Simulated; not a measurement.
Np63+, configuration [Ar] 3d10 4s2 (the NIST ground configuration).

Calculated with a radial shooting solver on a logarithmic mesh with Libxc functionals: non-relativistic Kohn-Sham, PBE, spin-polarised, spherical densities, point nucleus; relativity is left out, which matters for an element this heavy.

Energy parts (hartree):
total: -22933.9927
kinetic: 22932.2991
electron-nucleus: -49184.8268
Hartree: 3609.1182
exchange-correlation: -290.5832

Orbitals (lengths in bohr, moments of r in powers of bohr; <r^-3> diverges for s and p1/2):
orbital,occ.,eigenvalue (hartree),<r^2>,<r^-3>,<r>
1s,2,-3918.258,0.0003530,-,0.01626
2s,2,-795.9941,0.005388,-,0.06785
2p,6,-775.6060,0.003952,29250,0.05719
3s,2,-297.2492,0.03094,-,0.1650
3p,6,-287.7287,0.02807,6997,0.1561
3d,10,-270.4375,0.02103,1274,0.1348
4s,2,-153.1834,0.1103,-,0.3135

The highest occupied level is 4s at -4168.3 eV. For comparison, the ionisation energy in NIST's Atomic Spectra Database is 4658 eV (theoretical). In exact Kohn-Sham theory the highest level is minus the ionisation energy; the functional's error, spin-orbit coupling or QED terms that a run lacks, the filling of open shells and the uncertainty of a tabulated value can all part the two. The electron density at the nucleus is 5.824e+05 e/bohr^3. The density falls to 0.001 e/bohr^3 at r = 0.75 bohr. Summed over all electrons, <r^2> = 0.6963 bohr^2, which gives a Langevin (diamagnetic) susceptibility term of -0.552 x 10^-6 cm^3/mol. Virial ratio -V/T = 2.00007.

Timing: the calculation behind this needed 0.12 s of wall time on one thread (processor not recorded).
